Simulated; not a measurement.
## Molecular dynamics of AsH5OSi

Input:

```yaml
crystal:
  periodic: [false, false, false]
  atoms:
    - { symbol: O, position_ang: [-1.297274, 0.16804, -1.96004] }
    - { symbol: As, position_ang: [-0.532764, 0.836479, -0.531665] }
    - { symbol: Si, position_ang: [0.645364, -0.76876, 0.84333] }
    - { symbol: H, position_ang: [-2.002424, 1.170928, -0.815277] }
    - { symbol: H, position_ang: [0.594483, 1.858918, -0.861688] }
    - { symbol: H, position_ang: [1.408479, -0.039631, 1.915333] }
    - { symbol: H, position_ang: [1.573617, -1.556011, -0.039793] }
    - { symbol: H, position_ang: [-0.389471, -1.669952, 1.449801] }
basis:
  gaussian: { orbitals: def2-SVP }
hamiltonian:
  xc: pbe
md:
  timestep: 0.5
  n_steps: 200
  ensemble: nve
  temperature: 100.0
  initial_velocities: maxwell_boltzmann
  seed: 8118
```

Launched with:

```bash
$ dft run input.yaml --threads 2 --pin off --max-ram 3072MiB --backend cpu --events-out ev --progress --plain --runs-dir out
```

It starts at the highest image of a converged band. Of that band: Neighbouring images differ by up to 1.5 eV, so the band resolves the path poorly. A vibrational analysis at the climbing image gives one clearly imaginary mode, 1267i cm⁻¹: a first-order saddle point.

Output, in part (one step line in 4, the closing report, with atoms numbered from 0):

```
md step     0: t =     0.00 fs  T =   100.0 K  F+E_penalty+E_count = -70816.85754522 eV  E_kin = 0.077556 eV  conserved = -70816.77998922 eV  (27 SCF iters)
md step     4: t =     2.00 fs  T =    85.7 K  F+E_penalty+E_count = -70816.84629112 eV  E_kin = 0.066447 eV  conserved = -70816.77984434 eV  (29 SCF iters)
md step     8: t =     4.00 fs  T =    83.5 K  F+E_penalty+E_count = -70816.84446432 eV  E_kin = 0.064776 eV  conserved = -70816.77968785 eV  (27 SCF iters)
md step    12: t =     6.00 fs  T =   137.4 K  F+E_penalty+E_count = -70816.88634173 eV  E_kin = 0.106595 eV  conserved = -70816.77974686 eV  (28 SCF iters)
md step    16: t =     8.00 fs  T =   244.7 K  F+E_penalty+E_count = -70816.96936264 eV  E_kin = 0.189784 eV  conserved = -70816.77957855 eV  (27 SCF iters)
md step    20: t =    10.00 fs  T =   466.6 K  F+E_penalty+E_count = -70817.14103042 eV  E_kin = 0.361853 eV  conserved = -70816.77917739 eV  (30 SCF iters)
md step    24: t =    12.00 fs  T =   923.2 K  F+E_penalty+E_count = -70817.49553286 eV  E_kin = 0.716009 eV  conserved = -70816.77952351 eV  (28 SCF iters)
md step    28: t =    14.00 fs  T =  1545.8 K  F+E_penalty+E_count = -70817.97965954 eV  E_kin = 1.198852 eV  conserved = -70816.78080730 eV  (28 SCF iters)
md step    32: t =    16.00 fs  T =  2020.6 K  F+E_penalty+E_count = -70818.34883360 eV  E_kin = 1.567133 eV  conserved = -70816.78170012 eV  (27 SCF iters)
md step    36: t =    18.00 fs  T =  2110.9 K  F+E_penalty+E_count = -70818.41879015 eV  E_kin = 1.637135 eV  conserved = -70816.78165544 eV  (28 SCF iters)
md step    40: t =    20.00 fs  T =  1832.2 K  F+E_penalty+E_count = -70818.20204414 eV  E_kin = 1.420996 eV  conserved = -70816.78104783 eV  (30 SCF iters)
md step    44: t =    22.00 fs  T =  1359.6 K  F+E_penalty+E_count = -70817.83484049 eV  E_kin = 1.054447 eV  conserved = -70816.78039362 eV  (29 SCF iters)
md step    48: t =    24.00 fs  T =   887.1 K  F+E_penalty+E_count = -70817.46788165 eV  E_kin = 0.688008 eV  conserved = -70816.77987404 eV  (30 SCF iters)
md step    52: t =    26.00 fs  T =   570.1 K  F+E_penalty+E_count = -70817.22177710 eV  E_kin = 0.442169 eV  conserved = -70816.77960794 eV  (30 SCF iters)
md step    56: t =    28.00 fs  T =   486.9 K  F+E_penalty+E_count = -70817.15732717 eV  E_kin = 0.377594 eV  conserved = -70816.77973296 eV  (29 SCF iters)
md step    60: t =    30.00 fs  T =   598.4 K  F+E_penalty+E_count = -70817.24434236 eV  E_kin = 0.464093 eV  conserved = -70816.78024890 eV  (28 SCF iters)
md step    64: t =    32.00 fs  T =   768.7 K  F+E_penalty+E_count = -70817.37663510 eV  E_kin = 0.596145 eV  conserved = -70816.78048995 eV  (28 SCF iters)
md step    68: t =    34.00 fs  T =   978.4 K  F+E_penalty+E_count = -70817.53853152 eV  E_kin = 0.758796 eV  conserved = -70816.77973591 eV  (28 SCF iters)
md step    72: t =    36.00 fs  T =  1359.3 K  F+E_penalty+E_count = -70817.83533163 eV  E_kin = 1.054195 eV  conserved = -70816.78113642 eV  (27 SCF iters)
md step    76: t =    38.00 fs  T =  1567.2 K  F+E_penalty+E_count = -70817.99730127 eV  E_kin = 1.215433 eV  conserved = -70816.78186804 eV  (28 SCF iters)
md step    80: t =    40.00 fs  T =  1389.4 K  F+E_penalty+E_count = -70817.85837712 eV  E_kin = 1.077595 eV  conserved = -70816.78078240 eV  (28 SCF iters)
md step    84: t =    42.00 fs  T =  1095.2 K  F+E_penalty+E_count = -70817.62936852 eV  E_kin = 0.849398 eV  conserved = -70816.77997029 eV  (30 SCF iters)
md step    88: t =    44.00 fs  T =   927.2 K  F+E_penalty+E_count = -70817.49888885 eV  E_kin = 0.719106 eV  conserved = -70816.77978244 eV  (30 SCF iters)
md step    92: t =    46.00 fs  T =   952.2 K  F+E_penalty+E_count = -70817.51833756 eV  E_kin = 0.738453 eV  conserved = -70816.77988423 eV  (29 SCF iters)
md step    96: t =    48.00 fs  T =  1142.6 K  F+E_penalty+E_count = -70817.66631917 eV  E_kin = 0.886128 eV  conserved = -70816.78019123 eV  (29 SCF iters)
md step   100: t =    50.00 fs  T =  1389.2 K  F+E_penalty+E_count = -70817.85887957 eV  E_kin = 1.077403 eV  conserved = -70816.78147693 eV  (29 SCF iters)
md step   104: t =    52.00 fs  T =  1326.1 K  F+E_penalty+E_count = -70817.81152021 eV  E_kin = 1.028506 eV  conserved = -70816.78301386 eV  (27 SCF iters)
md step   108: t =    54.00 fs  T =   826.9 K  F+E_penalty+E_count = -70817.41973630 eV  E_kin = 0.641342 eV  conserved = -70816.77839432 eV  (28 SCF iters)
md step   112: t =    56.00 fs  T =   927.9 K  F+E_penalty+E_count = -70817.50103099 eV  E_kin = 0.719664 eV  conserved = -70816.78136707 eV  (28 SCF iters)
md step   116: t =    58.00 fs  T =  1080.2 K  F+E_penalty+E_count = -70817.61985732 eV  E_kin = 0.837795 eV  conserved = -70816.78206188 eV  (29 SCF iters)
md step   120: t =    60.00 fs  T =   842.0 K  F+E_penalty+E_count = -70817.43334066 eV  E_kin = 0.653030 eV  conserved = -70816.78031106 eV  (29 SCF iters)
md step   124: t =    62.00 fs  T =   621.4 K  F+E_penalty+E_count = -70817.26148033 eV  E_kin = 0.481957 eV  conserved = -70816.77952340 eV  (29 SCF iters)
md step   128: t =    64.00 fs  T =   670.2 K  F+E_penalty+E_count = -70817.29911781 eV  E_kin = 0.519776 eV  conserved = -70816.77934213 eV  (30 SCF iters)
md step   132: t =    66.00 fs  T =  1045.7 K  F+E_penalty+E_count = -70817.59075681 eV  E_kin = 0.811020 eV  conserved = -70816.77973656 eV  (30 SCF iters)
md step   136: t =    68.00 fs  T =  1617.6 K  F+E_penalty+E_count = -70818.03555135 eV  E_kin = 1.254557 eV  conserved = -70816.78099407 eV  (29 SCF iters)
md step   140: t =    70.00 fs  T =  1999.1 K  F+E_penalty+E_count = -70818.33345629 eV  E_kin = 1.550391 eV  conserved = -70816.78306539 eV  (28 SCF iters)
md step   144: t =    72.00 fs  T =  1734.1 K  F+E_penalty+E_count = -70818.12605784 eV  E_kin = 1.344868 eV  conserved = -70816.78118965 eV  (30 SCF iters)
md step   148: t =    74.00 fs  T =  1380.4 K  F+E_penalty+E_count = -70817.85039616 eV  E_kin = 1.070611 eV  conserved = -70816.77978514 eV  (29 SCF iters)
md step   152: t =    76.00 fs  T =  1267.2 K  F+E_penalty+E_count = -70817.76469560 eV  E_kin = 0.982776 eV  conserved = -70816.78191928 eV  (29 SCF iters)
md step   156: t =    78.00 fs  T =   882.0 K  F+E_penalty+E_count = -70817.46449581 eV  E_kin = 0.684067 eV  conserved = -70816.78042833 eV  (29 SCF iters)
md step   160: t =    80.00 fs  T =   477.9 K  F+E_penalty+E_count = -70817.15029357 eV  E_kin = 0.370636 eV  conserved = -70816.77965791 eV  (29 SCF iters)
md step   164: t =    82.00 fs  T =   291.4 K  F+E_penalty+E_count = -70817.00536245 eV  E_kin = 0.225984 eV  conserved = -70816.77937877 eV  (29 SCF iters)
md step   168: t =    84.00 fs  T =   415.8 K  F+E_penalty+E_count = -70817.10183997 eV  E_kin = 0.322511 eV  conserved = -70816.77932937 eV  (29 SCF iters)
md step   172: t =    86.00 fs  T =   851.3 K  F+E_penalty+E_count = -70817.44028011 eV  E_kin = 0.660256 eV  conserved = -70816.78002454 eV  (29 SCF iters)
md step   176: t =    88.00 fs  T =  1382.5 K  F+E_penalty+E_count = -70817.85358271 eV  E_kin = 1.072239 eV  conserved = -70816.78134325 eV  (28 SCF iters)
md step   180: t =    90.00 fs  T =  1669.4 K  F+E_penalty+E_count = -70818.07585404 eV  E_kin = 1.294751 eV  conserved = -70816.78110288 eV  (27 SCF iters)
md step   184: t =    92.00 fs  T =  1774.4 K  F+E_penalty+E_count = -70818.15662034 eV  E_kin = 1.376189 eV  conserved = -70816.78043158 eV  (28 SCF iters)
md step   188: t =    94.00 fs  T =  1809.6 K  F+E_penalty+E_count = -70818.18507314 eV  E_kin = 1.403450 eV  conserved = -70816.78162331 eV  (27 SCF iters)
md step   192: t =    96.00 fs  T =  1539.3 K  F+E_penalty+E_count = -70817.97455117 eV  E_kin = 1.193810 eV  conserved = -70816.78074079 eV  (27 SCF iters)
md step   196: t =    98.00 fs  T =  1144.8 K  F+E_penalty+E_count = -70817.66792406 eV  E_kin = 0.887899 eV  conserved = -70816.78002494 eV  (29 SCF iters)
md step   200: t =   100.00 fs  T =   843.8 K  F+E_penalty+E_count = -70817.43422134 eV  E_kin = 0.654433 eV  conserved = -70816.77978814 eV  (30 SCF iters)
Total energy: -70817.43425450 eV, -2602.4927070718 hartree
Atom 0 at    -1.193401     0.079564    -1.797999 Å, force    -0.853233    -1.740221    -2.878945 eV/Å
Atom 1 at    -0.555979     0.843140    -0.560836 Å, force     0.440534     3.964935     2.522151 eV/Å
Atom 2 at     0.640216    -0.784983     0.802940 Å, force    -0.905253     0.296988     0.611863 eV/Å
Atom 3 at    -1.597728     2.276868    -0.319585 Å, force     0.766820    -1.841557     0.613427 eV/Å
Atom 4 at     0.558103     1.986650    -0.560128 Å, force     0.213097    -0.643322    -0.645775 eV/Å
Atom 5 at     1.008978    -0.073015     2.076466 Å, force     0.118846    -0.104527     0.014341 eV/Å
Atom 6 at     1.879948    -1.251785     0.082089 Å, force    -0.286921     0.045611    -0.100362 eV/Å
Atom 7 at    -0.444348    -1.813260     1.091168 Å, force     0.506109     0.022094    -0.136699 eV/Å
Dipole moment:     0.447314    -0.027287     0.611402 e Å
```

The run went to its last step. The conserved energy stayed within 0.41 meV per atom of its start (net change 0.025 meV per atom), so the integration is sound. The system heated up, since it started high on the potential surface and ran downhill. A run of 0.1 ps of so small a system gives no equilibrium averages. The orbitals stay closed-shell, which can raise the energy where a bond breaks towards radicals; this wasn't checked here.

The step under study would form As2–H4 and break O1–H4. These pairs go: As2–H4 1.53 → 1.79 Å, O1–H4 1.68 → 2.68 Å. In the last frame they stand as after the step (other bonds may differ from the relaxed reactants and products). These pairs come and go: their bonding changes 4 times, last at 64 of 100 fs, so the outcome isn't settled. It ends as one piece, AsH5OSi. Pairs count as bonded within 1.25 times the sum of covalent radii (0.12 Å more for H–H).

Last frame:

```xyz
8
Properties=species:S:1:pos:R:3
O -1.193 0.080 -1.798
As -0.556 0.843 -0.561
Si 0.640 -0.785 0.803
H -1.598 2.277 -0.320
H 0.558 1.987 -0.560
H 1.009 -0.073 2.076
H 1.880 -1.252 0.082
H -0.444 -1.813 1.091
```

Time of the run: 97 s on 2 threads of AMD EPYC 9R45 96-Core Processor (Zen 5) (shared host), peak memory 0.14 GiB.
